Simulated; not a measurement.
The numbers below are computed, except where a source is named.
Species: Hs+. Configuration: [Rn] 5f14 6d5 7s2. Level of theory: non-relativistic Kohn-Sham, r2SCAN, spin-polarised, spherical densities, point nucleus; open shells are filled with parallel spins first (spin-orbit coupling, left out, can overturn this in heavy ions); meta-GGA in the generalised Kohn-Sham scheme; relativity is left out, which matters for an element this heavy (a radial shooting solver on a logarithmic mesh with Libxc functionals).

Unscreened Slater integrals over Kohn-Sham orbitals (cm^-1). They are taken over the spin-up orbitals.

integral    value
F0(7s,7s)   62855
F0(7s,6d)   74384
G2(7s,6d)   14375
F0(7s,6p)   77482
G1(7s,6p)  5431.5
F0(7s,5f)   81601
G3(7s,5f)  2767.4
F0(6d,6d)  108150
F2(6d,6d)   57872
F4(6d,6d)   38818
F0(6d,6p)  121090
F2(6d,6p)   62260
G1(6d,6p)   74919
G3(6d,6p)   47013
F0(6d,5f)  135600
F2(6d,5f)   38870
F4(6d,5f)   18991
G1(6d,5f)   12574
G3(6d,5f)   11497
G5(6d,5f)  9318.3
F0(6p,6p)  141410
F2(6p,6p)   77890
F0(6p,5f)  169200
F2(6p,5f)   62108
G2(6p,5f)   25226
G4(6p,5f)   20779
F0(5f,5f)  259450
F2(5f,5f)  132330
F4(5f,5f)   88162
F6(5f,5f)   65492

Derived for the open shells (J is the average intra-shell exchange parameter used in DFT+U). 6d: Racah B = F2/49 - 5 F4/441 = 741.0 cm^-1, C = 35 F4/441 = 3081 cm^-1, C/B = 4.16, F4/F2 = 0.671, J = (F2 + F4)/14 = 6906 cm^-1.

The calculation behind this took 0.31 s of wall time on one thread (processor not recorded).
